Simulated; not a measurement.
Consider the ligand exchange at a B–Cl bond: `CBCl` + `NC[SiH3]` → `CBNC[SiH3]` + HCl.

Isolated molecules relaxed with PBE0-D4/def2-TZVP; ΔE leaves out vibrations. CBS: MP2 limit from def2 TZ/QZ plus the TZ coupled-cluster correction, frozen cores. This one scheme is used for every species. One conformer a species, not always the lowest.

| species | CCSD(T)/CBS(def2) energy (Eh) |
| --- | --- |
| `CBCl` | -525.07110 |
| `NC[SiH3]` | -386.02732 |
| `CBNC[SiH3]` | -450.73553 |
| HCl | -460.38127 |

(1) Work out ΔE.

Largest T1 diagnostic among the species: 0.012.

Answers

(1) ΔE = (-450.73553) + (-460.38127) − (-525.07110) − (-386.02732) = -0.01838 Eh = -48.3 kJ/mol.

The D4 term adds −4.6 kJ/mol with B3LYP and −3.0 kJ/mol with PBE0; it sums over pairs of atoms, weighted by their polarisabilities, and B3LYP, whose exchange is more repulsive, gets the larger term. In def2-TZVPP, CCSD(T) changes the Hartree–Fock value by −14.0 kJ/mol (the triples alone add −1.3 kJ/mol) and MP2 changes it by −12.1 kJ/mol.

B3LYP here is the variant with VWN-RPA as its local correlation; programs differ in this.

Wall-clock times of runs on species here (2 to 15 atoms): PBE0-D4/def2-TZVPP single point (4 runs), 0.2 to 2.3 s each on 2 to 4 threads; PBE0-D4/def2-TZVP vibrational analysis (3 runs), 1.5 to 81 s each on 2 threads. They ran on Arm Neoverse V2 or Intel Xeon 6975P-C (where recorded). Some hosts were shared, and the program was a development build.
